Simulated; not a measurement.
Process, species as SMILES: C[SiH](Cl)N[SiH3] → [CH2][Si@H](Cl)N[SiH3] + H atom (the C-H bond at the site shown breaks; other sites are not compared here)
Geometries: B3LYP-D3(BJ)/def2-TZVP minima from the program, one conformer each, not searched for the lowest.
Geometry of the first species:
```
N
H 1 1.0121
Si 1 1.7175 2 113.86
Si 1 1.7354 2 115.04 3 167.18
H 3 1.4760 1 107.47 2 -24.70
H 4 1.4779 1 107.34 2 -178.44
H 4 1.4823 6 109.61 1 120.16
H 4 1.4825 6 109.26 7 117.87
C 3 1.8566 5 113.03 1 124.16
H 9 1.0905 3 111.19 5 176.61
H 9 1.0911 10 107.94 3 120.83
H 9 1.0919 10 108.47 11 117.56
Cl 3 2.0880 5 105.68 1 -119.20
```

Property: bond dissociation energy (electronic energy difference), in kcal/mol. Valence correlation only, unless marked. Open shells are spin-unrestricted. Spin-orbit coupling is left out. Non-relativistic. CBS(X,Y): correlation extrapolated as X^-3; Hartree-Fock from the larger set.

| level | program | bond dissociation energy (kcal/mol) |
|---|---|---|
| r2SCAN-D4/def2-TZVPD | unnamed code + dftd4 | 103.8 |

**Question.** Predict the CCSD(T)/CBS(cc-pV(T+d)Z,cc-pV(Q+d)Z) result.

**Answer.** 108.8 kcal/mol, so r2SCAN-D4/def2-TZVPD differs from it by -5.0 kcal/mol.
